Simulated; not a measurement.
Input:

Input:
```yaml
crystal:
  periodic: [false, false, false]
  atoms:
    - {symbol: N, position_ang: [0.14936238, 0.88666420, -0.22973799]}
    - {symbol: H, position_ang: [-0.08761350, -0.08968508, 0.04307701]}
    - {symbol: H, position_ang: [-0.62090210, 1.28245670, -0.77954289]}
    - {symbol: H, position_ang: [1.00806599, 0.87970311, -0.79152676]}
    - {symbol: F, position_ang: [-0.35909196, -1.75074067, 0.50209473]}
    - {symbol: H, position_ang: [-0.43714959, -2.65810777, 0.72551808]}
    - {symbol: H, position_ang: [0.29406752, 1.44719586, 0.61764246]}
basis:
  gaussian:
    orbitals: def2-TZVP
hamiltonian:
  xc: b3lyp
  dispersion: d3bj
total_charge: 1
relax: {f_tol: 0.002, max_steps: 150}
```

Question: Predict the final energy.

Answer: -157.43828 Eh (B3LYP-D3(BJ)/def2-TZVP). The basis has 92 functions.

It need not be the lowest isomer of its formula.
